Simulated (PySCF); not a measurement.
## Static response to an electric field

C₅H₁₂FN.
Numbering: `[CH3:1][C@@H:2]([CH2:3][F:4])[N:5]([CH3:6])[CH3:7]` (hydrogens: H8, H9, H10 on C1; H11 on C2; H12, H13 on C3; H14, H15, H16 on C6; H17, H18, H19 on C7)

Cartesian coordinates in Å at the GFN2-xTB level; atoms count from 1:
```xyz
19
C5H12FN angstrom
C     -1.155   -0.237   -1.208
C     -0.686    0.356    0.127
C     -1.438   -0.300    1.291
F     -2.729    0.169    1.334
N      0.746    0.300    0.388
C      1.342   -1.014    0.265
C      1.506    1.288   -0.347
H     -0.960   -1.306   -1.248
H     -2.224   -0.075   -1.313
H     -0.649    0.246   -2.042
H     -0.958    1.419    0.148
H     -0.969   -0.041    2.244
H     -1.511   -1.386    1.184
H      1.423   -1.359   -0.776
H      0.762   -1.737    0.834
H      2.346   -0.973    0.686
H      2.523    1.299    0.043
H      1.555    1.089   -1.428
H      1.067    2.272   -0.192
```

Level: B3LYP/def2-SVPD (PySCF), static field, nuclei fixed, core orbitals frozen in the response. The polarisability tensor in these axes (au):

```
x   77.63  0.96 -1.63
y    0.96 69.46 -1.44
z   -1.63 -1.44 69.92
```

Question: Diagonalise the tensor; give its mean and Δα, where Δα² is half the sum of the squared differences of the eigenvalues.

Answer: Principal values 68.22, 70.65 and 78.14 au; mean 72.33 au = 10.72 Å³ = 11.93 × 10⁻⁴⁰ C²·m²/J; Δα = 8.95 au (12 % of the mean).

Question: What is the dipole moment, and where does it point?

Answer: (1.72, -0.55, -0.92) D, 2.03 D in size, pointing from the negative to the positive side. Measured along this direction, the outermost atoms are F4 at the negative end and H16 and H14 at the positive end.

Question: Form Σ f/ω² (atomic units) for the 8 lowest TDDFT singlets, given as eV and f, and set it beside the mean polarisability, which is this sum over all singlets: 5.50, 0.0060; 6.14, 0.0020; 6.33, 0.0070; 6.43, 0.0215; 6.67, 0.0117; 7.06, 0.0037; 7.31, 0.0256; 7.44, 0.0108.

Answer: They add up to 1.45 au, 2.0 % of the 72.33 au; the largest single term is 0.38 au, from the state at 6.43 eV. Terms in order: 0.15, 0.04, 0.13, 0.38, 0.19, 0.06, 0.36, 0.14 au. Higher excitations give the rest. The strengths listed sum to 0.088.

Question: What are the principal values of the traceless quadrupole moment, Θ = ½Σq(3rr − r²1), about the centre of nuclear charge?

Answer: -6.37, 0.68, 5.68 D·Å. The values depend on the origin, since the dipole doesn't vanish. The electronic extent ⟨r²⟩ about the same centre is 926 bohr², a root-mean-square distance of 2.11 Å for the 58 electrons.

Question: Find the Langevin capture rate constant for NO+ (29.998 u) meeting this molecule (105.095 u), k = 2.342 × 10⁻⁹ cm³/s × √(α in Å³ / reduced mass in u).

Answer: The reduced mass is 23.34 u, so k = 1.59 × 10⁻⁹ cm³/s. The formula leaves out the permanent dipole, which adds to the capture rate.

The structure is a single GFN2-xTB conformer in the gas phase; no vibrational or solvent corrections.

The run behind these numbers computed excited states as well. Rough CPU time on one thread of a shared machine: about 40 s.

The TDDFT B3LYP/def2-SVPD run behind this (19 atoms in its input) took 37 s of wall time on one thread (processor not recorded).
